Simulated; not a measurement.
Calculated with an electronic-structure code (gas phase, PBE0-D4/def2-TZVP geometries, no zero-point term in ΔE). CBS: MP2 limit from def2 TZ/QZ plus the TZ coupled-cluster correction, frozen cores. Functionals use def2-TZVPP. B3LYP here is the variant with VWN-RPA as its local correlation; programs differ in this. def2 core potentials past Kr. For Sb, Te outer-core shells are correlated without core-valence functions, which leaves a few kJ/mol of doubt a bond. One conformer a species, not always the lowest.

`N[CH2][SbH][TeH]` + `CCN` → `CCNCN` + `[SbH2][TeH]`  (substitution at a C–Sb bond)

`N[CH2][SbH][TeH]`:

```xyz
10

N    -0.138   -1.641    0.311
C    -0.860   -0.404    0.249
Sb    0.220    1.360    1.051
Te    2.281    1.162   -0.779
H     0.749   -1.573   -0.176
H     0.054   -1.925    1.263
H    -1.789   -0.480    0.818
H    -1.120   -0.170   -0.784
H    -0.663    2.508    0.137
H     1.266    1.164   -2.092
```

`CCN`:

Cartesian coordinates in Å:
```
C -0.142 0.093 1.059
C -0.237 -0.506 -0.336
N 0.409 0.252 -1.394
H -0.651 -0.532 1.799
H -0.599 1.087 1.090
H 0.902 0.197 1.370
H -1.289 -0.633 -0.611
H 0.195 -1.512 -0.334
H 1.396 0.367 -1.193
H 0.016 1.185 -1.450
```

`CCNCN`:

Cartesian coordinates in Å:
```
C 1.102 1.320 0.987
C 1.311 0.203 -0.029
N 0.159 -0.163 -0.826
C -0.959 -0.702 -0.096
N -1.964 -1.103 -1.053
H 0.361 1.049 1.743
H 0.758 2.235 0.495
H 2.035 1.551 1.507
H 1.657 -0.700 0.488
H 2.113 0.484 -0.717
H -0.160 0.614 -1.394
H -0.563 -1.523 0.528
H -1.439 0.013 0.593
H -1.608 -1.851 -1.636
H -2.803 -1.427 -0.590
```

`[SbH2][TeH]`:

Z-matrix (Å, degrees):
```
Sb
Te 1 2.765
H 1 1.709 2 94.9
H 1 1.709 2 94.8 3 -91.4
H 2 1.657 1 94.2 3 45.9
```

```
             level  ΔE (kJ/mol)  difference from CCSD(T)/CBS
         r2SCAN-D4         30.1                         -4.3
           ωB97X-V         20.1                        -14.3
               PBE         32.3                         -2.1
            r2SCAN         29.7                         -4.7
              PBE0         25.7                         -8.7
             B3LYP         25.3                         -9.1
SCS-MP2/def2-TZVPP         30.1                         -4.3
   CCSD/def2-TZVPP         23.0                        -11.4
CCSD(T)/def2-TZVPP         27.2                         -7.2
     HF/def2-QZVPP          7.0                        -27.4
       CCSD(T)/CBS         34.4                            0
```

Largest T1 diagnostic among the species: 0.012.

The D4 term adds +5.7 kJ/mol with B3LYP and +2.9 kJ/mol with PBE0; it sums over pairs of atoms, weighted by their polarisabilities, and B3LYP, whose exchange is more repulsive, gets the larger term. In def2-TZVPP, CCSD(T) changes the Hartree–Fock value by +20.2 kJ/mol (the triples alone add +4.2 kJ/mol) and MP2 changes it by +29.0 kJ/mol. From PBE to PBE0 (25 % exact exchange), in def2-TZVPP and without D4, ΔE moves by −6.6 kJ/mol.

CCSD(T)/CBS has its own doubt, a few kJ/mol and more with outer-core shells, so smaller differences from it don't rank the levels.

Wall-clock times of runs on species here (5 to 15 atoms): PBE0-D4/def2-TZVPP single point (4 runs), 1.2 to 3.6 s each; r2SCAN-D4/def2-TZVPP single point (4 runs), 2 to 6.5 s each; wB97X-V/def2-TZVPP single point (4 runs), 3.1 to 9.5 s each; PBE0-D4/def2-TZVP relaxation (4 runs), 7.5 to 36 s each; PBE0-D4/def2-TZVP vibrational analysis (3 runs), 47 s to 2.9 min each; CCSD(T)/def2-TZVPP single point (4 runs), 19 s to 14 min each. They ran on 2 to 4 threads of Arm Neoverse V2 (where recorded). Some hosts were shared, and the program was a development build.
